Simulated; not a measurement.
The numbers below are computed, except where a source is named.
Problem. Fm17+, 83 electrons, occupied as [Hg] 5f3. Level of theory: Dirac Kohn-Sham, BLYP, spin-unpolarised, spherical densities, finite nucleus; open shells fill j = l - 1/2 first; Fermi nuclear charge, rms radius 5.89 fm (estimated from 0.836 A^(1/3) + 0.57 fm) (a radial shooting solver on a logarithmic mesh with Libxc functionals). Some entries of the table are withheld. Estimate them.

| orbital | occ. | eigenvalue (eV) | <r> (bohr) | r(max) (bohr) |
|---|---|---|---|---|
| 1s1/2 | 2 | -142503.2 | (1) | 0.006922 |
| 2s1/2 | 2 | -27784.03 | 0.04948 | 0.04254 |
| 2p1/2 | 2 | -26925.01 | 0.03950 | 0.02951 |
| 2p3/2 | 4 | -21077.77 | 0.05089 | 0.03955 |
| 3s1/2 | 2 | -7458.393 | 0.1294 | 0.1207 |
| 3p1/2 | 2 | -7055.721 | 0.1208 | 0.1110 |
| 3p3/2 | 4 | -5679.020 | 0.1412 | 0.1307 |
| 3d3/2 | 4 | -5043.699 | 0.1211 | 0.09982 |
| 3d5/2 | 6 | -4779.186 | 0.1269 | 0.1049 |
| 4s1/2 | 2 | -2244.454 | 0.2789 | 0.2674 |
| 4p1/2 | 2 | -2056.341 | 0.2757 | 0.2624 |
| 4p3/2 | 4 | -1681.453 | 0.3143 | 0.2996 |
| 4d3/2 | 4 | (2) | 0.3077 | 0.2861 |
| 4d5/2 | 6 | (3) | 0.3187 | 0.2963 |
| 4f5/2 | 6 | -925.9235 | 0.3009 | 0.2469 |
| 4f7/2 | 8 | -907.3222 | 0.3061 | 0.2513 |
| 5s1/2 | 2 | -775.9285 | 0.5609 | 0.5416 |
| 5p1/2 | 2 | -697.0649 | (4) | 0.5515 |
| 5p3/2 | 4 | -595.6788 | (5) | 0.6224 |
| 5d3/2 | 4 | (6) | 0.6926 | 0.6528 |
| 5d5/2 | 6 | (7) | 0.7140 | 0.6735 |
| 6s1/2 | 2 | -352.8596 | 1.060 | 1.042 |
| 5f5/2 | 3 | -322.5795 | 0.8179 | 0.7430 |
| 5f7/2 | 0 | -319.1429 | 0.8284 | 0.7533 |

Solution. 
(1) 1s1/2 <r> (bohr): 0.01201
(2) 4d3/2 eigenvalue (eV): -1383.992
(3) 4d5/2 eigenvalue (eV): -1317.313
(4) 5p1/2 <r> (bohr): 0.5753
(5) 5p3/2 <r> (bohr): 0.6486
(6) 5d3/2 eigenvalue (eV): -477.5468
(7) 5d5/2 eigenvalue (eV): -461.4343

The calculation behind this took 0.16 s on one thread (processor not recorded).
